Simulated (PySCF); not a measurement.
Anions B-XY (charge −1), Y = silyl. Values are for the triplets; a dash marks a singlet value that is not given. Isolated molecules, 0 K electronic values unless said otherwise. One relaxed conformer stands for each species; it need not be the lowest. Strings in code marks are SMILES.

Method: PBE-D3(BJ)/def2-TZVPD // PBE0-D3(BJ)/def2-TZVPD in PySCF. A positive orbital energy means that the electron is not bound at this level, as is common for anions with PBE because of self-interaction error. The finite basis holds the electron in place, so such values depend on the basis and are not detachment energies.

```json
[
 {"species": "X = silyl, multiplicity 3 (`[SiH3][B-][SiH3]`)", "highest occupied spin orbital (eV)": "0.77"},
 {"species": "X = cyano, multiplicity 3 (`[B-]([SiH3])C#N`)", "highest occupied spin orbital (eV)": "0.61"},
 {"species": "X = boryl, multiplicity 1 (`[B-](B)[SiH3]`)", "highest occupied spin orbital (eV)": "–"},
 {"species": "X = boryl, multiplicity 3 (`B[B-][SiH3]`)", "highest occupied spin orbital (eV)": "1.27"},
 {"species": "X = ethynyl, multiplicity 3 (`C([B-][SiH3])#C`)", "highest occupied spin orbital (eV)": "___"},
 {"species": "X = mercapto, multiplicity 1 (`[SiH3][B-]S`)", "highest occupied spin orbital (eV)": "–"},
 {"species": "X = mercapto, multiplicity 3 (`[SiH3][B-]S`)", "highest occupied spin orbital (eV)": "1.23"},
 {"species": "X = vinyl, multiplicity 3 (`[B-](C=C)[SiH3]`)", "highest occupied spin orbital (eV)": "1.15"},
 {"species": "X = isocyano, multiplicity 3 (`[C-]#[N+][B-][SiH3]`)", "highest occupied spin orbital (eV)": "0.92"},
 {"species": "X = AlH2, multiplicity 3 (`[B-]([SiH3])[AlH2]`)", "highest occupied spin orbital (eV)": "0.68"},
 {"species": "X = H, multiplicity 3 (`[BH-][SiH3]`)", "highest occupied spin orbital (eV)": "___"}
]
```

Task: Complete the blanks.

Result: 
- X = ethynyl, multiplicity 3 (`C([B-][SiH3])#C`), highest occupied spin orbital (eV): 1.18
- X = H, multiplicity 3 (`[BH-][SiH3]`), highest occupied spin orbital (eV): 1.60
